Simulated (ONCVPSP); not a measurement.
Building the ONCV potential for Sn (Z = 50) (LDA (Perdew-Wang 92), scalar-relativistic).

The input file (ONCVPSP 4.0.1):

```
# ATOM AND REFERENCE CONFIGURATION
# atsym  z   nc   nv     iexc    psfile
  Sn 50.00    7    4  -001012      upf
#
#   n    l    f
    1    0    2.00
    2    0    2.00
    2    1    6.00
    3    0    2.00
    3    1    6.00
    3    2   10.00
    4    0    2.00
    4    1    6.00
    4    2   10.00
    5    0    2.00
    5    1    2.00
#
# PSEUDOPOTENTIAL AND OPTIMIZATION
# lmax
    2
#
#   l,   rc,      ep,       ncon, nbas, qcut
    0    1.60    0.00    4    7    3.30
    1    1.25    0.00    5    9    8.50
    2    1.70    0.00    5    9    7.60
#
# LOCAL POTENTIAL
# lloc, lpopt,  rc(5),   dvloc0
    4    5    1.15    1.00
#
# VANDERBILT-KLEINMAN-BYLANDER PROJECTORs
# l, nproj, debl
    0    2    2.80
    1    2    2.90
    2    1    2.50
#
# MODEL CORE CHARGE
# icmod, fcfact, rcfact
    0    0.00    0.00
#
# LOG DERIVATIVE ANALYSIS
# epsh1, epsh2, depsh
   -5.00    5.00    0.04
#
# OUTPUT GRID
# rlmax, drl
    6.00    0.01
#
# TEST CONFIGURATIONS
# ncnf
    4
# nvcnf
#   n    l    f
    4
    4    1    6.00
    4    2   10.00
    5    0    2.00
    5    1    1.00
#
    4
    4    1    6.00
    4    2   10.00
    5    0    2.00
    5    1    0.00
#
    4
    4    1    6.00
    4    2   10.00
    5    0    1.00
    5    1    0.00
#
    4
    4    1    5.00
    4    2   10.00
    5    0    2.00
    5    1    2.00
#
```

Command:

```bash
oncvpsp.x < Sn.dat > Sn.out
```

Output (shortened: citation, most of the input echo, consistency checks and plot data are left out):

```
ONCVPSP  (Optimized Norm-Conservinng Vanderbilt PSeudopotential)
scalar-relativistic version 4.0.1

#   n    l    f        energy (Ha)
    1    0    2.00    -1.0650008E+03
    2    0    2.00    -1.6081037E+02
    2    1    6.00    -1.4444786E+02
    3    0    2.00    -3.1012425E+01
    3    1    6.00    -2.5665022E+01
    3    2   10.00    -1.7407746E+01
    4    0    2.00    -4.9118186E+00
    4    1    6.00    -3.2913726E+00
    4    2   10.00    -9.5195564E-01
    5    0    2.00    -3.9728240E-01
    5    1    2.00    -1.4213463E-01

Reference configufation results
  iterations    21
  all-electron total energy (Ha)   -6.17186696D+03

Begin loop to  construct optimized pseudo wave functions
and semi-local pseudopoentials for all angular momenta

   Wellstate for l =  0  n =  7
     eigenvalue =   2.4027
     asymptotic potential =   2.9027
     half-point radius =  3.6817

Calculating optimized projector #   1

 for l=   0

    Fraction of norm inside rc  0.160447
    Optimizing pswf for qcut=   3.31 a_B^-1,  ecut=   5.47 Ha

optimize: ERROR ps0norm > uunorm, code will stop
```

The run stopped because the continuity conditions at rc already need more norm inside rc than the all-electron wave has, so norm conservation cannot be met.

The run took about 0.25 s on one core of a shared server CPU.
